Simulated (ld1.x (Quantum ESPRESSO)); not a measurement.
# What one change does to a pseudopotential (actinium (Ac), TM)

ld1.x (Quantum ESPRESSO) 7.5 input, shortened:

```
&input
   title='Ac', zed=89., rel=1, dft='PBESOL', iswitch=3,
   config='[Rn] 5f-2 6d2 7s1 7p0'
 /
 &inputp
   pseudotype=2, tm=.true., lloc=-2, rcloc=3.65,
   nlcc=.true.
 /
4
7S  1  0   1.00   0.00  3.75  3.75  0.0
7P  2  1   0.00   0.00  3.25  3.25  0.0
6D  3  2   2.00   0.00  3.45  3.45  0.0
5F  4  3  -2.00   0.05  4.00  4.00  0.0
 &test
   configts(1)='6d2 7s1 7p0'
 /
```

Change: all radii but the core radius scaled by about 0.88 (s 3.32, p 2.88, d 3.04, f 3.54 bohr); local potential all-electron potential smoothed inside 3.22 bohr (lloc = -2).

Cutoffs: the cutoffs (Ry, on a coarse ladder) from which the occupation-weighted sum of valence levels, in a spherical-Bessel basis at the reference potential, stays within 10 and 1 mRy of its value at 400 Ry; they do not see the model core or the augmentation charge, which bear on the density cutoff. Errors are all-electron minus pseudo energies relative to the spin-unpolarised reference configuration.

Q: What does the change do?

A: Both files are so soft that the ladder of cutoffs tells neither apart; both files keep a bound ghost (p); of the 7 tests that both files solve, the error grows in 1 and shrinks in 5 by more than 15 % and 0.3 meV (median size 17.9 → 8.3 meV).

| quantity | base | changed |
| --- | --- | --- |
| cutoff, loose | 8 Ry | 8 Ry |
| cutoff, tight | 10 Ry | 10 Ry |
| bound ghosts | p | p |
| error for 6d1 7s2 7p0, meV [ΔE -1.76 eV] | -16 | -8.9 |
| error for 6d1 7s1 7p0, meV [ΔE 4.54 eV] | -23 | +1.1 |
| error for 6d1 7s0 7p0, meV [ΔE 15.78 eV] | -129 | -128 |
| error for 6d1 7s1 7p1, meV [ΔE 1.12 eV] | -12 | -8.3 |
| error for 6d0 7s2 7p1, meV [ΔE -0.31 eV] | -37 | +4.0 |
| error for 6d1 7s0 7p1, meV [ΔE 8.13 eV] | +18 | -6.0 |
| error for 6d1 7s0 7p2, meV [ΔE 4.13 eV] | -14 | -37 |

Base: The cutoffs count occupied waves only; the empty 7p level needs 21 Ry at the loose tolerance. Changed file: The cutoffs count occupied waves only; the empty 7p level needs 55 Ry at the loose tolerance. A true bound ghost makes a file unfit for plane-wave use even where its test errors are small: the radial tests pick states by their node count and pass the ghost by.

Run times: two timed runs behind this took 1.8 s of wall time each, on one thread (processor not recorded).
